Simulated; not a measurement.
Compare A (`N=C1[CH2][GeH2][O]1`) with its isomer B (`N=[C]1[CH2][GeH]1[OH]`).

Program: an electronic-structure code. Geometries: PBE0-D4/def2-TZVP. ΔE: electronic, gas phase. CBS: MP2 limit from def2 TZ/QZ plus the TZ coupled-cluster correction, frozen cores. DFT in def2-TZVPP. B3LYP here is the variant with VWN-RPA as its local correlation; programs differ in this. For Ge outer-core shells are correlated without core-valence functions, which leaves a few kJ/mol of doubt a bond. Scalar relativity is left out up to krypton. Each species was taken in one conformer, which may not be the lowest.

Q: Which is lower in electronic energy at CCSD(T)/CBS, and by how much? (An estimate is asked.)

A: the program gave: A, by 125.3 kJ/mol.

Q: Give E(B) − E(A) in kJ/mol with B3LYP-D4, PBE-D4, CCSD(T)/def2-TZVPP, r2SCAN-D4, ωB97M-V, CCSD/def2-TZVPP, MP2/def2-TZVPP. (Estimate.)

A: the program gave: B3LYP-D4 129.7, PBE-D4 125.4, CCSD(T)/def2-TZVPP 130.2, r2SCAN-D4 132.5, ωB97M-V 135.7, CCSD/def2-TZVPP 133.2, MP2/def2-TZVPP 129.6. None reverses the order clearly.

Largest T1 diagnostic: 0.014.

From PBE to PBE0 (25 % exact exchange), in def2-TZVPP and without D4, E(B) − E(A) moves by +9.5 kJ/mol. In def2-TZVPP, CCSD(T) changes the Hartree–Fock value by −21.3 kJ/mol (the triples alone add −3.0 kJ/mol) and MP2 changes it by −21.9 kJ/mol.

Wall times of runs on species here (10 atoms): PBE-D4/def2-TZVPP single point (2 runs), 2 to 2.8 s each; B3LYP-D4/def2-TZVPP single point (2 runs), 3.7 to 5.5 s each; wB97M-V/def2-TZVPP single point (2 runs), 9.5 to 13 s each; CCSD(T)/def2-TZVPP single point (2 runs), 2.6 to 3.5 min each. They ran on 4 threads of Arm Neoverse V1 or Arm Neoverse V2. The hosts were shared, so the times are rough. The program was a development build.
